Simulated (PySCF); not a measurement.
**Solvent effects on NMR parameters**

Molfile (atoms numbered from 1):
```
C5H10OSi
     RDKit          3D

 17 17  0  0  0  0  0  0  0  0999 V2000
   -0.6064   -1.9370    0.1140 C   0  0  0  0  0  0  0  0  0  0  0  0
   -0.1928   -0.6587    0.0751 C   0  0  0  0  0  0  0  0  0  0  0  0
   -0.9980    0.4117   -0.1256 O   0  0  0  0  0  0  0  0  0  0  0  0
   -2.3678    0.1941   -0.3028 C   0  0  0  0  0  0  0  0  0  0  0  0
    1.2134   -0.2340    0.2335 C   0  0  2  0  0  0  0  0  0  0  0  0
    1.5141    1.0680    1.0034 C   0  0  0  0  0  0  0  0  0  0  0  0
    1.9369    1.1662   -0.7995 Si  0  0  0  0  0  4  0  0  0  0  0  0
    0.1223   -2.7267    0.2948 H   0  0  0  0  0  0  0  0  0  0  0  0
   -1.6447   -2.2305   -0.0376 H   0  0  0  0  0  0  0  0  0  0  0  0
   -2.8329    1.1790   -0.4378 H   0  0  0  0  0  0  0  0  0  0  0  0
   -2.8155   -0.3015    0.5767 H   0  0  0  0  0  0  0  0  0  0  0  0
   -2.5675   -0.4259   -1.1946 H   0  0  0  0  0  0  0  0  0  0  0  0
    1.8913   -1.0672    0.4428 H   0  0  0  0  0  0  0  0  0  0  0  0
    0.6279    1.6165    1.3387 H   0  0  0  0  0  0  0  0  0  0  0  0
    2.3067    1.0149    1.7568 H   0  0  0  0  0  0  0  0  0  0  0  0
    3.3584    1.0451   -1.2115 H   0  0  0  0  0  0  0  0  0  0  0  0
    1.0680    1.9322   -1.7229 H   0  0  0  0  0  0  0  0  0  0  0  0
  1  2  2  0
  2  3  1  0
  3  4  1  0
  2  5  1  0
  5  6  1  0
  6  7  1  0
  7  5  1  0
  1  8  1  0
  1  9  1  0
  4 10  1  0
  4 11  1  0
  4 12  1  0
  5 13  1  1
  6 14  1  0
  6 15  1  0
  7 16  1  0
  7 17  1  0
M  END
```

GIAO PBE0/pcSseg-1 in PySCF on one PBE0-D3(BJ)/def2-SVP conformer, non-relativistic, equivalent nuclei averaged. Solvents enter as an IEF-PCM continuum (tetrahydrofuran with ε = 7.4, water with ε = 78.4) around the gas-phase geometry. Shifts are referred to TMS computed in the same medium.

Gas phase, δ in ppm: C2 170.3, C1 79.7, C4 54.0, C5 14.5, C6 -2.3, Si7 -131.2, H8 4.11, H9 3.82, H10/H11/H12 3.43, H17 2.85, H16 2.68, H13 1.57, H14 1.05, H15 0.67. Dipole moment 0.73 D.

Question: How does each δ change in the continuum?

Answer: 
| atoms | environment | Δδ, tetrahydrofuran | Δδ, water |
| --- | --- | --- | --- |
| C2 | alkene carbon bearing oxygen | +2.2 | +2.6 |
| C1 | β carbon of an enol-ether or enamine type C=C | -0.7 | -0.7 |
| C4 | methyl carbon bonded to O | +1.1 | +1.4 |
| C5 | three-membered-ring carbon | +0.4 | +0.4 |
| C6 | three-membered-ring carbon | +0.3 | +0.4 |
| Si7 | silicon bonded to 2 C, 2 H, in a 3-membered ring | -0.3 | -0.4 |
| H8 | hydrogen on a β carbon of an enol-ether or enamine type C=C | +0.07 | +0.10 |
| H9 | hydrogen on a β carbon of an enol-ether or enamine type C=C | +0.10 | +0.14 |
| H10/H11/H12 | hydrogen on a methyl carbon bonded to O | +0.11 | +0.13 |
| H17 | hydrogen on a silicon bonded to 2 C, in a 3-membered ring | -0.01 | -0.02 |
| H16 | hydrogen on a silicon bonded to 2 C, in a 3-membered ring | +0.05 | +0.08 |
| H13 | hydrogen on a three-membered-ring carbon | +0.17 | +0.22 |
| H14 | hydrogen on a three-membered-ring carbon | -0.08 | -0.11 |
| H15 | hydrogen on a three-membered-ring carbon | +0.12 | +0.16 |

Changes are relative to the gas phase. The dipole moment becomes 0.77 D in tetrahydrofuran, 0.75 D in water.

Question: Which of the listed nuclei move most (in ppm), and what does the model miss? (N and O are left out, as their reference compounds move with the solvent too.)

Answer: C2 (alkene carbon bearing oxygen, +2.6 ppm) in water. A continuum only polarises the solute; specific hydrogen bonds, the anisotropy of aromatic solvents and changes of geometry or conformer are outside it.

Cost: 3 timed runs behind this (PBE0/pcSseg-1 NMR shielding; inputs of 17 atoms) took 23 to 40 s of wall time each, on one thread of Arm Neoverse V1. The hosts were shared with other jobs, which can slow a run.
